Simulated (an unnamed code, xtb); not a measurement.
**Two isomers of C4H12BNS**

We compare a, `CSBNC(C)C`, a singlet, with b, `CC[C@H](C)SBN`, a singlet. Both are isolated molecules in the gas phase, relaxed with r2SCAN-D4/def2-SVP; each stands in its lowest conformer found.

a (Å):

```xyz
19

C    -1.5949    2.9895    0.0061
C    -0.0366   -1.2314   -0.2874
C     0.0434   -1.7518    1.1470
C     1.3459   -1.1359   -0.9315
B    -1.9093    0.3480   -1.0104
N    -0.7200    0.0583   -0.3324
S    -2.7050    1.9748   -1.0240
H    -2.0170    4.0025    0.0502
H    -0.5871    3.0514   -0.4333
H    -1.5299    2.5945    1.0319
H    -2.4752   -0.5143   -1.6396
H    -0.2365    0.7809    0.1970
H    -0.6553   -1.9258   -0.8810
H     0.6338   -1.0641    1.7775
H    -0.9610   -1.8397    1.5881
H     0.5301   -2.7391    1.1854
H     1.8547   -2.1127   -0.9276
H     1.9841   -0.4246   -0.3784
H     1.2692   -0.7857   -1.9720
```

b (Å):

```yaml
atoms:
  - { symbol: C, position_ang: [-1.6984, 1.0808, -0.3192] }
  - { symbol: C, position_ang: [-1.0157, 0.0152, -1.1681] }
  - { symbol: C, position_ang: [-0.1115, -0.9575, -0.4029] }
  - { symbol: C, position_ang: [-0.8333, -1.7291, 0.6958] }
  - { symbol: B, position_ang: [2.4307, 0.1478, -1.0673] }
  - { symbol: N, position_ang: [3.6430, 0.8346, -0.9335] }
  - { symbol: S, position_ang: [1.3432, -0.0928, 0.3642] }
  - { symbol: H, position_ang: [-2.2743, 1.7736, -0.9520] }
  - { symbol: H, position_ang: [-0.9551, 1.6708, 0.2405] }
  - { symbol: H, position_ang: [-2.3990, 0.6417, 0.4087] }
  - { symbol: H, position_ang: [-0.4135, 0.4962, -1.9582] }
  - { symbol: H, position_ang: [-1.7796, -0.5906, -1.6929] }
  - { symbol: H, position_ang: [0.3168, -1.6723, -1.1242] }
  - { symbol: H, position_ang: [-1.1719, -1.0626, 1.5046] }
  - { symbol: H, position_ang: [-0.1752, -2.4889, 1.1426] }
  - { symbol: H, position_ang: [-1.7203, -2.2371, 0.2812] }
  - { symbol: H, position_ang: [2.1113, -0.3003, -2.1449] }
  - { symbol: H, position_ang: [4.2811, 0.9601, -1.7086] }
  - { symbol: H, position_ang: [3.9701, 1.2404, -0.0645] }
```

Runs give these differences E(b) − E(a): GFN2-xTB +11.1 kJ/mol; HF/STO-3G +13.2 kJ/mol (at GFN2-xTB geometries); r2SCAN-D4/def2-SVP//GFN2-xTB −18.3 kJ/mol.

Problem. Estimate which is lower in electronic energy at CCSD(T)/def2-SVP + ΔMP2/def2-TZVPP, and by roughly how much.

Solution. The CCSD(T)/def2-SVP + ΔMP2/def2-TZVPP calculation puts structure b lower, by 18.5 kJ/mol.

Level by level:

| level | geometry | E(b) − E(a) (kJ/mol) | departure from the last row (kJ/mol) | job, with rough time for the two |
| --- | --- | --- | --- | --- |
| GFN2-xTB | GFN2-xTB | +11.1 | +29.6 | optimisation |
| HF/STO-3G | GFN2-xTB | +13.2 | +31.7 | single point, 0.52 s |
| r2SCAN-D4/def2-SVP//GFN2-xTB | GFN2-xTB | −18.3 | +0.2 | single point, 5 s |
| r2SCAN-D4/def2-SVP | r2SCAN-D4/def2-SVP | −17.7 | +0.8 | optimisation, 41 s |
| HF/def2-SVP | r2SCAN-D4/def2-SVP | −11.1 | +7.5 | part of the CCSD(T) run |
| MP2/def2-SVP | r2SCAN-D4/def2-SVP | −22.2 | −3.7 | part of the CCSD(T) run |
| CCSD(T)/def2-SVP | r2SCAN-D4/def2-SVP | −17.3 | +1.2 | single point |
| CCSD(T)/def2-SVP + ΔMP2/def2-TZVPP | r2SCAN-D4/def2-SVP | −18.5 |  | single point, 2.2 min |

As drawn, b has 1 C–C, 1 N–H in place of 1 C–N, 1 C–H.

GFN2-xTB, HF/STO-3G put the two in the other order. The largest departure from CCSD(T)/def2-SVP + ΔMP2/def2-TZVPP is that of HF/STO-3G, 31.7 kJ/mol. The last row adds to CCSD(T) the change of the MP2 difference between the two basis sets, here −1.2 kJ/mol.

With thermal terms from frequencies at re-optimised GFN2-xTB minima (ideal gas, soft modes damped towards free rotors, one conformer each, 298.15 K, 1 atm): the zero-point term adds +1.7 kJ/mol; ΔH is −17.2 and ΔG −15.7 kJ/mol.

The correlated steps freeze 11 core orbitals. Mirror images aren't counted in ΔG. Run with the unnamed code, xtb 6.7.1; the last row on 4 threads of Arm Neoverse V2 on a shared host.
